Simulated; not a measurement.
Input (CAM-B3LYP/def2-TZVPD):

Input:
```yaml
crystal:
  periodic: [false, false, false]
  atoms:
    - {symbol: Nb, position_ang: [0.05753614, -0.01046906, -0.01038116]}
    - {symbol: F, position_ang: [1.86566141, -0.33946874, -0.33661845]}
    - {symbol: F, position_ang: [-0.93034698, -0.41776267, 1.54859233]}
    - {symbol: F, position_ang: [-1.19742350, 0.80492379, -1.16468193]}
basis:
  gaussian:
    orbitals: def2-TZVPD
hamiltonian:
  xc: {name: CAM-B3LYP}
total_charge: -1
magnetization: {spin_polarized: true, initial_magnetization: 1}
```

Output:

```
Functional definition: CAM-B3LYP
integrals: 0.08 GiB planned
946 factors; their error is unknown
integrals: 0.12 GiB planned
245 factors; integrals over basis functions are off by at most 3.2e-5 eV
mean field: 0.97 GiB planned
mean field evaluation 1: about -9706.0411 eV, gradient 1.4e1 eV
mean field evaluation 2: about -9705.0231 eV, gradient 2.5e1 eV
mean field evaluation 4: about -9707.2846 eV, gradient 1.3e0 eV
mean field evaluation 8: about -9707.3017 eV, gradient 8.9e-2 eV
mean field evaluation 16: about -9707.3334 eV, gradient 8.0e-4 eV
mean field evaluation 32: about -9706.8880 eV, gradient 4.5e0 eV
mean field -9707.33342947 eV, -356.7379236661 hartree, gradient 1.1e-5 eV, S^2 0.758514; 4 other end points of the search recorded, 0 dependent functions left out
reference -9707.33353659 eV, -356.7379276027 hartree; 21, 20 occupied and 139, 140 virtual orbitals, 946 factors
Total energy: -9707.33353659 eV, -356.7379276027 hartree
```

This state (charge -1, doublet) is run at the relaxed geometry of the species with charge 0 and multiplicity 3.
